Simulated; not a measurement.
`[CH3][GeH2][BH][AlH2]` + `C#COC` → `C#C[O][GeH2][CH3]` + `C[BH][AlH2]`  (formal exchange of groups at a Ge–B bond)

Gas-phase electronic energies from the program, PBE0-D4/def2-TZVP geometries. CCSD(T)/CBS adds triple-zeta CCSD(T) − MP2 to the extrapolated MP2 energy (def2 sets, frozen cores). This one scheme is used for every species. For Ge outer-core shells are correlated without core-valence functions, which leaves a few kJ/mol of doubt a bond. Scalar relativity is left out up to krypton. One conformer a species, not always the lowest.

```csv
level,ΔE (eV)
MP2/def2-QZVPP,-1.50
SCS-MP2/def2-QZVPP,-1.47
```

**Question.** What does CCSD(T)/CBS give? (Estimate.)

**Answer.** Computed: -1.38 eV. The listed levels differ from it by -0.12, -0.09 eV.

Largest T1 diagnostic among the species: 0.012.

From PBE to PBE0 (25 % exact exchange), in def2-TZVPP and without D4, ΔE moves by −0.04 eV.

CCSD(T)/CBS has its own doubt, a few kJ/mol and more with outer-core shells, so smaller differences from it don't rank the levels.

Wall-clock times of runs on species here: CCSD(T)/def2-TZVPP single point (4 runs), 9.5 s to 4 min each. They ran on 2 to 4 threads of various AMD EPYC and Arm Neoverse processors (where recorded). Some shared hosts; development build.
